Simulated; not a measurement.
The numbers below are computed, except where a source is named.
Species: the mendelevium ion Md57+. Configuration: [Kr] 4d8. Level of theory: scalar-relativistic Kohn-Sham, PBE, spin-polarised, spherical densities, finite nucleus; open shells are filled with parallel spins first (spin-orbit coupling, left out, can overturn this in heavy ions); Fermi nuclear charge, rms radius 5.89 fm (estimated from 0.836 A^(1/3) + 0.57 fm) (a radial shooting solver on a logarithmic mesh with Libxc functionals).

Unscreened Slater integrals over Kohn-Sham orbitals (eV). They are taken over the spin-up orbitals. Empty in this configuration: 5s.

integral,value
"F0(4d,4d)",88.729
"F2(4d,4d)",45.032
"F4(4d,4d)",30.709
"F0(4d,4p)",88.476
"F2(4d,4p)",45.069
"G1(4d,4p)",55.938
"G3(4d,4p)",35.887
"F0(4d,4s)",91.288
"G2(4d,4s)",45.295
"F0(4d,5s)",63.959
"G2(4d,5s)",7.7573
"F0(4p,4p)",88.508
"F2(4p,4p)",45.816
"F0(4p,4s)",91.233
"G1(4p,4s)",60.376
"F0(4p,5s)",63.932
"G1(4p,5s)",6.8796
"F0(4s,4s)",94.390
"F0(4s,5s)",64.873
"G0(4s,5s)",4.9736
"F0(5s,5s)",54.340

Derived for the open shells (J is the average intra-shell exchange parameter used in DFT+U). 4d: Racah B = F2/49 - 5 F4/441 = 0.5708 eV, C = 35 F4/441 = 2.437 eV, C/B = 4.27, F4/F2 = 0.682, J = (F2 + F4)/14 = 5.410 eV.

The run behind this took 0.18 s of wall time on one thread (processor not recorded).
